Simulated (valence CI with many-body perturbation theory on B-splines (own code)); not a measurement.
**Hyperfine factors and g values of Fl75+**

Calculated by relativistic CI+MBPT: three valence electrons over a frozen Dirac-Fock core [Kr], a basis of 7 s, 7 p, 8 d, 6 f, 4 g, 1 h functions for each j, with the one-electron correlation potential Σ1, the two-electron term Σ2, the three-electron term Σ3, Breit, model QED; selected CI, second order for the rest, scaled by the run's own slope (own B-spline code, finite nucleus).

No measured spectrum was set against this ion. As an estimate, large intervals hold to a few tenths of a per cent, small ones and those within an open d or f shell to about a per cent. Excitations out of the core, of the other parity, are not computed and may begin above about 258 eV (a cautious bound); beyond it only levels of the ground parity were kept, without lifetimes. The start configuration was taken from a lighter ion of the sequence.

A/g_I is the dipole constant over the nuclear g factor μ/I (μ in nuclear magnetons, uniformly magnetised nucleus), B/Q the quadrupole constant per barn. Both hold the static response of the core; the bare values leave it out. Large factors of s and p1/2 electrons are usually good to 5 to 10 %; those of open d and f shells near neutrality can be off by tens of per cent, and small factors of p3/2, d and f electrons come from cancelling terms and can be off by a factor of two or in sign, in half-filled shells by more. B is blank for J = 1/2, where it vanishes, and for nearly pure S terms. Energies count from the lowest level.

Levels are named by their leading jj configuration (3d3/2^4 stands for four electrons in 3d with j = 3/2), which in mixed levels can hold well under half, so a name can repeat and another be missing. Letters in brackets count levels of one name in rising energy.

```tsv
Level	E (Ry)	g	A/g_I (MHz)	A/g_I bare	B/Q (MHz/b)	B/Q bare
(4d3/2^3) J=3/2	0.000	0.766	168000	168000	-142000	-138000
(4d3/2^2 4d5/2) J=5/2 [a]	12.392	1.059	89700	92100	-80400	-78600
(4d3/2^2 4d5/2) J=3/2	12.667	1.140	69700	73100	-13400	-12800
(4d3/2^2 4d5/2) J=9/2	12.919	1.014	105000	107000	132000	125000
(4d3/2^2 4d5/2) J=7/2	12.969	1.022	101000	103000	57900	55000
(4d3/2^2 4d5/2) J=1/2	12.970	1.750	-95900	-86500		
(4d3/2^2 4d5/2) J=5/2 [b]	14.278	1.184	58500	62300	224000	215000
(4d3/2 4d5/2^2) J=7/2 [a]	25.230	1.142	66300	69400	-36200	-35500
(4d3/2 4d5/2^2) J=9/2	25.525	1.121	74200	77300	19400	17200
(4d3/2 4d5/2^2) J=3/2 [a]	25.751	1.080	87400	90200	-118000	-113000
(4d3/2 4d5/2^2) J=5/2 [a]	25.912	1.342	9570	14500	123000	118000
(4d3/2 4d5/2^2) J=1/2	25.918	1.562	-55000	-48300		
(4d3/2 4d5/2^2) J=11/2	26.007	1.077	85800	88400	253000	243000
(4d3/2 4d5/2^2) J=7/2 [b]	26.448	1.065	90500	93100	57100	55900
(4d3/2 4d5/2^2) J=5/2 [b]	26.504	1.057	94400	97000	-42500	-40900
(4d3/2 4d5/2^2) J=3/2 [b]	27.573	0.834	156000	156000	175000	168000
```

Time and hardware: the calculation behind this needed 27 s of wall time on one thread of Intel Xeon at 2.3 GHz. The host was shared with other jobs.
